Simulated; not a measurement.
`BN[Si](C)(O)F` + `C=CS` → `BSC=C` + `C[Si](N)(O)F`  (ligand exchange at a B–N bond)

Program: an electronic-structure code. Geometries: PBE0-D4/def2-TZVP. ΔE: electronic, gas phase. CBS: MP2 limit from def2 TZ/QZ plus the TZ coupled-cluster correction, frozen cores. This one scheme is used for every species. DFT in def2-TZVPP. B3LYP here is the variant with VWN-RPA as its local correlation; programs differ in this. One conformer a species, not always the lowest.

`BN[Si](C)(O)F`:

Z-matrix (Å, degrees):
```
Si
N 1 1.725
O 1 1.635 2 104.1
C 1 1.842 2 113.0 3 -125.2
F 1 1.601 2 110.3 3 114.9
B 2 1.400 1 127.5 3 154.8
H 2 1.012 1 115.2 3 -26.9
H 3 0.958 1 118.4 2 157.9
H 4 1.093 1 110.1 2 179.6
H 4 1.091 1 111.1 2 -60.8
H 4 1.092 1 110.8 2 59.7
H 6 1.197 2 119.9 1 178.4
H 6 1.198 2 119.1 1 -1.7
```

`C=CS`:

Cartesian coordinates in Å:
```
C 0.882 0.332 0.644
C -0.221 0.157 -0.072
S -0.620 -1.341 -0.886
H 1.618 -0.453 0.776
H 1.075 1.284 1.122
H -0.942 0.958 -0.189
H -1.792 -0.936 -1.394
```

`BSC=C`:

Cartesian coordinates in Å:
```
B -2.070 -0.389 0.095
S -0.636 -0.404 -0.918
C 0.656 0.166 0.124
C 1.905 0.297 -0.301
H -2.009 -0.036 1.233
H -3.080 -0.746 -0.425
H 0.361 0.404 1.141
H 2.193 0.057 -1.318
H 2.679 0.651 0.369
```

`C[Si](N)(O)F`:

```xyz
11

C     0.300    0.921   -1.125
Si    0.032   -0.014    0.446
N    -0.107   -1.671    0.138
O    -1.316    0.403    1.277
F     1.264    0.370    1.409
H     1.183    0.554   -1.655
H     0.457    1.983   -0.921
H    -0.562    0.821   -1.787
H     0.451   -2.140   -0.553
H    -0.488   -2.304    0.821
H    -1.214    1.077    1.950
```

```tsv
level	ΔE (kJ/mol)	difference from CCSD(T)/CBS
PBE-D4	23.4	-3.8
r2SCAN-D4	24.8	-2.4
PBE0-D4	25.1	-2.1
B3LYP-D4	30.8	3.6
ωB97X-V	29.7	2.5
ωB97M-V	30.8	3.6
B2PLYP	28.4	1.2
PBE	22.3	-4.9
r2SCAN	24.4	-2.8
PBE0	24.1	-3.1
B3LYP	29.4	2.2
HF/def2-TZVPP	35.5	8.3
MP2/def2-TZVPP	26.3	-0.9
SCS-MP2/def2-TZVPP	29.8	2.6
CCSD/def2-TZVPP	31.4	4.2
CCSD(T)/def2-TZVPP	29.4	2.2
HF/def2-QZVPP	36.1	8.9
MP2/def2-QZVPP	25.2	-2.0
SCS-MP2/def2-QZVPP	28.7	1.5
HF/CBS(def2)	36.2	9.0
MP2/CBS(def2)	24.1	-3.1
CCSD/CBS(def2)	29.2	2.0
CCSD(T)/CBS	27.2	0
```

Largest T1 diagnostic among the species: 0.014.

In def2-TZVPP, CCSD(T) changes the Hartree–Fock value by −6.1 kJ/mol (the triples alone add −2.0 kJ/mol) and MP2 changes it by −9.2 kJ/mol.

CCSD(T)/CBS has its own doubt, a few kJ/mol and more with outer-core shells, so smaller differences from it don't rank the levels.

Wall-clock times of runs on species here (7 to 13 atoms): PBE0-D4/def2-TZVPP single point (4 runs), 0.75 to 2.6 s each on 2 to 4 threads, plus one NVIDIA H100 GPU for one of the runs; wB97X-V/def2-TZVPP single point (4 runs), 1.9 to 6.5 s each on 2 to 4 threads, plus one NVIDIA H100 GPU for one of the runs; MP2/def2-QZVPP single point (3 runs), 3.4 to 18 s each on 2 to 4 threads, plus one NVIDIA H100 GPU for one of the runs; CCSD(T)/def2-QZVPP single point, 5.6 min on 4 threads. They ran on various AMD EPYC and Intel Xeon processors. The hosts and some GPUs were shared with other jobs. The program was a development build.
